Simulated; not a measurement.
Starting geometry of a relaxation: Sn(OH)3, multiplicity 2.

```xyz
7

Sn     0.2997     0.6266     0.4254
O      1.6162    -0.0947    -1.0969
H      2.2147    -0.8264    -0.8794
O     -0.1336    -1.0467     1.6377
H     -1.0793    -1.1362     1.8749
O     -1.5043     1.0797    -0.5311
H     -1.4134     1.3978    -1.4306
```
Charge 0, spin multiplicity 2.

Question: Describe the outcome of relaxing it with PBE0/def2-TZVP with def2 ECPs, unrestricted.

Answer: After 9 energy evaluations the energy has fallen by 50.9 kJ/mol and the intended bonds are there, in a shape that is pyramidal, angles summing to 318°. The end point (C3): minimum.

Final distances Sn1–O2 1.972 Å, Sn1–O4 1.972 Å, Sn1–O6 1.972 Å; angles at Sn1 106, 106, 106°.

No other multiplicity that converged ends lower. At the end point <S²> = 0.76. Spin–orbit coupling is left out, which matters for heavy atoms. Bonds are judged by distance (1.2 times the sum of covalent radii, 1.32 for bridging hydrogen, 1.5 where pieces are held stiffly; atoms across a flat four-ring of two O, N, S or halogen bridges, and doubly bridged s-block atoms, are not joined).
